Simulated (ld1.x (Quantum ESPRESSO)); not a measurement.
## LDA (PZ) TM dataset for molybdenum (Mo), scalar-relativistic all-electron reference.

Mo, norm-conserving Troullier–Martins (Kleinman–Bylander form), made with ld1.x (Quantum ESPRESSO) 7.5 (LDA (PZ), scalar-relativistic). Core [Ar] 3d10 4s2, reference 4p6 4d5 5s1 5p0. Waves: 5s (bound): rc 2.20 bohr; 4d (bound): rc 0.45 bohr; 4p (bound): rc 0.45 bohr. Local part: the p channel. Core correction: none.

All-electron outer shells of the reference configuration (LDA (PZ), scalar-relativistic, ld1.x):

| shell | level (eV) | outermost node (bohr) | outermost maximum (bohr) |
| --- | --- | --- | --- |
| 3d | -221.32 | – | 0.32 |
| 4s | -64.42 | 0.51 | 0.99 |
| 4p | -38.59 | 0.52 | 1.06 |
| 5s | -4.33 | 1.34 | 2.93 |
| 4d | -3.94 | 0.53 | 1.38 |
| 5p | -1.16 | 1.54 | 4.05 |

Does this generation succeed?

No. ld1.x (Quantum ESPRESSO) 7.5 stopped with "run_pseudo: Errors in PS-KS equation": the pseudo-atom solver did not find the valence states with the expected number of nodes, which is the usual sign of a ghost state. The 4d radius of 0.45 bohr lies inside the outermost node of the all-electron wave at 0.53 bohr; The 4p radius of 0.45 bohr lies inside the outermost node of the all-electron wave at 0.52 bohr. Before that it printed "Warning: n=2, l=1 expected 0 nodes, found 1".

Time and hardware: the calculation behind this lasted 0.88 s of wall time on one thread (processor not recorded).
